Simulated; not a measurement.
`CO[SiH](O)S` + `CCl` → `O[SiH](S)CCl` + CH₃OH  (formal exchange of groups at the Si–O bond)

Computed with an electronic-structure code on PBE0-D4/def2-TZVP structures; ΔE is electronic, products minus reactants. CCSD(T)/CBS adds triple-zeta CCSD(T) − MP2 to the extrapolated MP2 energy (def2 sets, frozen cores). This one scheme is used for every species. Functionals use def2-TZVPP. B3LYP here is the variant with VWN-RPA as its local correlation; programs differ in this. Each species was taken in one conformer, which may not be the lowest.

**Question.** Is it downhill or uphill in electronic energy at CCSD(T)/CBS, and by how much? (Best estimate.)

**Answer.** The program gave: Uphill: ΔE = +111.0 kJ/mol.

**Question.** What do these levels give: PBE-D4, B3LYP-D4, ωB97M-V, PBE, B3LYP, SCS-MP2/def2-TZVPP, HF/def2-QZVPP, MP2/def2-QZVPP, SCS-MP2/def2-QZVPP, HF/CBS(def2), MP2/CBS(def2), CCSD/CBS(def2)? (An estimate is asked.)

**Answer.** Computed: PBE-D4 100.0, B3LYP-D4 113.0, ωB97M-V 111.0, PBE 102.5, B3LYP 117.2, SCS-MP2/def2-TZVPP 116.1, HF/def2-QZVPP 133.1, MP2/def2-QZVPP 112.5, SCS-MP2/def2-QZVPP 115.8, HF/CBS(def2) 133.3, MP2/CBS(def2) 111.4, CCSD/CBS(def2) 113.7 kJ/mol.

Largest T1 diagnostic among the species: 0.011.

The D4 term adds −4.1 kJ/mol with B3LYP and −2.2 kJ/mol with PBE0; it sums over pairs of atoms, weighted by their polarisabilities, and B3LYP, whose exchange is more repulsive, gets the larger term. From PBE to PBE0 (25 % exact exchange), in def2-TZVPP and without D4, ΔE moves by +4.2 kJ/mol. In def2-TZVPP, CCSD(T) changes the Hartree–Fock value by −19.1 kJ/mol (the triples alone add −2.7 kJ/mol) and MP2 changes it by −18.8 kJ/mol.

Wall times of runs on species here (5 to 11 atoms): PBE-D4/def2-TZVPP single point (4 runs), 1.4 to 2.8 s each; B97M-V/def2-TZVPP single point (3 runs), 4.3 to 6 s each; PBE0-D4/def2-TZVP relaxation (4 runs), 6 s to 2.1 min each; CCSD(T)/def2-TZVPP single point (4 runs), 3 s to 3.3 min each. They ran on 2 to 4 threads of AMD EPYC 7R43 or Arm Neoverse V1 (where recorded). Some hosts were shared, and the program was a development build.
